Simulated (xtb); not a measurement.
xtb input (GFN2-xTB):

```bash
xtb mol.xyz --gfn 2 --sp --chrg 0 --uhf 0
```
mol.xyz:
```
4

N     -1.10139600     0.28069552     0.24706094
C      0.04274511    -0.02393513    -0.00078960
O      1.14816135    -0.19903996    -0.32068421
H     -1.73198952    -0.22893827     0.84078472
```

Output:

```
-----------------------------------------------------------
     |                   =====================                   |
     |                           x T B                           |
     |                   =====================                   |
     |                         S. Grimme                         |
     |          Mulliken Center for Theoretical Chemistry        |
     |                    University of Bonn                     |
      -----------------------------------------------------------

   xtb is free software: you can redistribute it and/or modify it under
   the terms of the GNU Lesser General Public License as published by
   the Free Software Foundation, either version 3 of the License, or
   (at your option) any later version.

   xtb is distributed in the hope that it will be useful,
   but WITHOUT ANY WARRANTY; without even the implied warranty of
   MERCHANTABILITY or FITNESS FOR A PARTICULAR PURPOSE.  See the
   GNU Lesser General Public License for more details.

   Cite this work as:
   * C. Bannwarth, E. Caldeweyher, S. Ehlert, A. Hansen, P. Pracht,
     J. Seibert, S. Spicher, S. Grimme, WIREs Comput. Mol. Sci., 2020, 11,
     e01493. DOI: 10.1002/wcms.1493

   for GFN2-xTB:
   * C. Bannwarth, S. Ehlert and S. Grimme., J. Chem. Theory Comput., 2019,
     15, 1652-1671. DOI: 10.1021/acs.jctc.8b01176
   for GFN1-xTB:
   * S. Grimme, C. Bannwarth, P. Shushkov, J. Chem. Theory Comput., 2017,
     13, 1989-2009. DOI: 10.1021/acs.jctc.7b00118
   for GFN0-xTB:
   * P. Pracht, E. Caldeweyher, S. Ehlert, S. Grimme, ChemRxiv, 2019, preprint.
     DOI: 10.26434/chemrxiv.8326202.v1
   for GFN-FF:
   * S. Spicher and S. Grimme, Angew. Chem. Int. Ed., 2020, 59, 15665-15673.
     DOI: 10.1002/anie.202004239

   for ALPB and GBSA implicit solvation:
   * S. Ehlert, M. Stahn, S. Spicher, S. Grimme, J. Chem. Theory Comput.,
     2021, 17, 4250-4261. DOI: 10.1021/acs.jctc.1c00471

   for ddCOSMO and CPCM-X implicit solvation:
   * M. Stahn, S. Ehlert, S. Grimme, J. Phys. Chem. A,
     2023, XX, XXXX-XXXX. DOI: 10.1021/acs.jpca.3c04382

   for DFT-D4:
   * E. Caldeweyher, C. Bannwarth and S. Grimme, J. Chem. Phys., 2017,
     147, 034112. DOI: 10.1063/1.4993215
   * E. Caldeweyher, S. Ehlert, A. Hansen, H. Neugebauer, S. Spicher,
     C. Bannwarth and S. Grimme, J. Chem. Phys., 2019, 150, 154122.
     DOI: 10.1063/1.5090222
   * E. Caldeweyher, J.-M. Mewes, S. Ehlert and S. Grimme, Phys. Chem. Chem. Phys.
     2020, 22, 8499-8512. DOI: 10.1039/D0CP00502A

   for sTDA-xTB:
   * S. Grimme and C. Bannwarth, J. Chem. Phys., 2016, 145, 054103.
     DOI: 10.1063/1.4959605

   in the mass-spec context:
   * V. Asgeirsson, C. Bauer and S. Grimme, Chem. Sci., 2017, 8, 4879.
     DOI: 10.1039/c7sc00601b
   * J. Koopman and S. Grimme, ACS Omega 2019, 4, 12, 15120-15133.
     DOI: 10.1021/acsomega.9b02011

   for metadynamics refer to:
   * S. Grimme, J. Chem. Theory Comput., 2019, 155, 2847-2862
     DOI: 10.1021/acs.jctc.9b00143

   for SPH calculations refer to:
   * S. Spicher and S. Grimme, J. Chem. Theory Comput., 2021, 17, 1701-1714
     DOI: 10.1021/acs.jctc.0c01306

   for ONIOM refer to:
   * C. Plett, A. Katbashev, S. Ehlert, S. Grimme, M. Bursch,
     Phys. Chem. Chem. Phys., 2023, 25, 17860-17868. DOI: 10.1039/D3CP02178E

   for DIPRO refer to:
   * J. Kohn, N. Gildemeister, S. Grimme, D. Fazzi, A. Hansen,
     J. Chem. Phys., 2023, just accepted.

   for PTB refer to:
   * S. Grimme, M. Mueller, A. Hansen, J. Chem. Phys., 2023, 158, 124111.
     DOI: 10.1063/5.0137838

   with help from (in alphabetical order)
   P. Atkinson, C. Bannwarth, F. Bohle, G. Brandenburg, E. Caldeweyher
   M. Checinski, S. Dohm, S. Ehlert, S. Ehrlich, I. Gerasimov, C. Hölzer
   A. Katbashev, J. Kohn, J. Koopman, C. Lavigne, S. Lehtola, F. März, M. Müller,
   F. Musil, H. Neugebauer, J. Pisarek, C. Plett, P. Pracht, F. Pultar,
   J. Seibert, P. Shushkov, S. Spicher, M. Stahn, M. Steiner, T. Strunk,
   J. Stückrath, T. Rose, and J. Unsleber

   ID    Z sym.   atoms
    1    7 N      1
    2    6 C      2
    3    8 O      3
    4    1 H      4

           -------------------------------------------------
          |                Calculation Setup                |
           -------------------------------------------------

           -------------------------------------------------
          |                 G F N 2 - x T B                 |
           -------------------------------------------------

        Reference                      10.1021/acs.jctc.8b01176
      * Hamiltonian:
        H0-scaling (s, p, d)           1.850000    2.230000    2.230000
        zeta-weighting                 0.500000
      * Dispersion:
        s8                             2.700000
        a1                             0.520000
        a2                             5.000000
        s9                             5.000000
      * Repulsion:
        kExp                           1.500000    1.000000
        rExp                           1.000000
      * Coulomb:
        alpha                          2.000000
        third order                    shell-resolved
        anisotropic                    true
        a3                             3.000000
        a5                             4.000000
        cn-shift                       1.200000
        cn-exp                         4.000000
        max-rad                        5.000000

          ...................................................
          :                      SETUP                      :
          :.................................................:
          :  # basis functions                  13          :
          :  # atomic orbitals                  13          :
          :  # shells                            7          :
          :  # electrons                        16          :
          :  max. iterations                   250          :
          :  Hamiltonian                  GFN2-xTB          :
          :  restarted?                      false          :
          :  GBSA solvation                  false          :
          :  PC potential                    false          :
          :  electronic temp.          300.0000000     K    :
          :  accuracy                    1.0000000          :
          :  -> integral cutoff          0.2500000E+02      :
          :  -> integral neglect         0.1000000E-07      :
          :  -> SCF convergence          0.1000000E-05 Eh   :
          :  -> wf. convergence          0.1000000E-03 e    :
          :  Broyden damping             0.4000000          :
          :  net charge                          0          :
          :  unpaired electrons                  0          :
          ...................................................

 iter      E             dE          RMSdq      gap      omega  full diag
   1     -9.7624141 -0.976241E+01  0.695E+00    5.98       0.0  T
   2     -9.7712385 -0.882443E-02  0.387E+00    6.11       1.0  T
   3     -9.7681982  0.304034E-02  0.175E+00    5.88       1.0  T
   4     -9.7732758 -0.507761E-02  0.263E-01    6.07       1.0  T
   5     -9.7734364 -0.160646E-03  0.540E-02    6.02       1.0  T
   6     -9.7734350  0.146780E-05  0.302E-02    6.02       1.7  T
   7     -9.7734380 -0.302658E-05  0.386E-03    6.02      13.0  T
   8     -9.7734380 -0.457697E-08  0.104E-03    6.02      47.9  T
   9     -9.7734380  0.133577E-09  0.575E-04    6.02      86.9  T
  10     -9.7734380 -0.988788E-09  0.653E-05    6.02     765.4  T

   *** convergence criteria satisfied after 10 iterations ***

         #    Occupation            Energy/Eh            Energy/eV
      -------------------------------------------------------------
         1        2.0000           -0.7564773             -20.5848
         2        2.0000           -0.6873641             -18.7041
         3        2.0000           -0.6064512             -16.5024
         4        2.0000           -0.5921545             -16.1133
         5        2.0000           -0.5899341             -16.0529
         6        2.0000           -0.5488392             -14.9347
         7        2.0000           -0.4618148             -12.5666
         8        2.0000           -0.4519738             -12.2988 (HOMO)
         9                         -0.2306948              -6.2775 (LUMO)
        10                         -0.1938909              -5.2760
        11                          0.0899332               2.4472
        12                          0.3498799               9.5207
        13                          1.1998007              32.6482
      -------------------------------------------------------------
                  HL-Gap            0.2212790 Eh            6.0213 eV
             Fermi-level           -0.3413343 Eh           -9.2882 eV

 SCC (total)                   0 d,  0 h,  0 min,  0.003 sec
 SCC setup                      ...        0 min,  0.000 sec (  3.927%)
 Dispersion                     ...        0 min,  0.000 sec (  1.800%)
 classical contributions        ...        0 min,  0.000 sec (  0.796%)
 integral evaluation            ...        0 min,  0.000 sec ( 11.739%)
 iterations                     ...        0 min,  0.002 sec ( 56.914%)
 molecular gradient             ...        0 min,  0.001 sec ( 17.736%)
 printout                       ...        0 min,  0.000 sec (  6.670%)

         :::::::::::::::::::::::::::::::::::::::::::::::::::::
         ::                     SUMMARY                     ::
         :::::::::::::::::::::::::::::::::::::::::::::::::::::
         :: total energy              -9.636850826105 Eh    ::
         :: gradient norm              0.035408348912 Eh/a0 ::
         :: HOMO-LUMO gap              6.021307800328 eV    ::
         ::.................................................::
         :: SCC energy                -9.773438004891 Eh    ::
         :: -> isotropic ES            0.025001159458 Eh    ::
         :: -> anisotropic ES          0.003580081374 Eh    ::
         :: -> anisotropic XC          0.005884072645 Eh    ::
         :: -> dispersion             -0.001006159082 Eh    ::
         :: repulsion energy           0.136587178786 Eh    ::
         :: add. restraining           0.000000000000 Eh    ::
         :: total charge               0.000000000000 e     ::
         :::::::::::::::::::::::::::::::::::::::::::::::::::::

           -------------------------------------------------
          |                Property Printout                |
           -------------------------------------------------

    * Orbital Energies and Occupations

         #    Occupation            Energy/Eh            Energy/eV
      -------------------------------------------------------------
         1        2.0000           -0.7564773             -20.5848
         2        2.0000           -0.6873641             -18.7041
         3        2.0000           -0.6064512             -16.5024
         4        2.0000           -0.5921545             -16.1133
         5        2.0000           -0.5899341             -16.0529
         6        2.0000           -0.5488392             -14.9347
         7        2.0000           -0.4618148             -12.5666
         8        2.0000           -0.4519738             -12.2988 (HOMO)
         9                         -0.2306948              -6.2775 (LUMO)
        10                         -0.1938909              -5.2760
        11                          0.0899332               2.4472
        12                          0.3498799               9.5207
        13                          1.1998007              32.6482
      -------------------------------------------------------------
                  HL-Gap            0.2212790 Eh            6.0213 eV
             Fermi-level           -0.3413343 Eh           -9.2882 eV

     #   Z          covCN         q      C6AA      α(0)
Note: The following floating-point exceptions are signalling: IEEE_DENORMAL
normal termination of xtb
     1   7 N        1.771    -0.292    28.371     7.887
     2   6 C        1.766     0.331    23.869     7.899
     3   8 O        0.856    -0.257    19.020     5.847
     4   1 H        0.860     0.218     1.019     1.582

 Mol. C6AA /au·bohr⁶  :        241.437995
 Mol. C8AA /au·bohr⁸  :       5503.189765
 Mol. α(0) /au        :         23.215014

Wiberg/Mayer (AO) data.
largest (>0.10) Wiberg bond orders for each atom

 ---------------------------------------------------------------------------
     #   Z sym  total        # sym  WBO       # sym  WBO       # sym  WBO
 ---------------------------------------------------------------------------
     1   7 N    3.263 --     2 C    1.978     4 H    0.901     3 O    0.384
     2   6 C    3.936 --     1 N    1.978     3 O    1.938
     3   8 O    2.354 --     2 C    1.938     1 N    0.384
     4   1 H    0.953 --     1 N    0.901
 ---------------------------------------------------------------------------

Topologies differ in total number of bonds
Writing topology from bond orders to xtbtopo.mol

molecular dipole:
                 x           y           z       tot (Debye)
 q only:       -0.637      -0.167       0.365
   full:       -0.669      -0.350       0.501       2.303
molecular quadrupole (traceless):
                xx          xy          yy          xz          yz          zz
 q only:       -0.294       1.258      -0.205      -0.768      -0.421       0.499
  q+dip:       -0.227       2.119      -0.499      -1.486      -0.753       0.726
   full:       -1.372       2.458       0.106      -0.993      -0.839       1.266

           -------------------------------------------------
          | TOTAL ENERGY               -9.636850826105 Eh   |
          | GRADIENT NORM               0.035408348912 Eh/α |
          | HOMO-LUMO GAP               6.021307800328 eV   |
           -------------------------------------------------

------------------------------------------------------------------------
------------------------------------------------------------------------
 total:
 SCF:
```
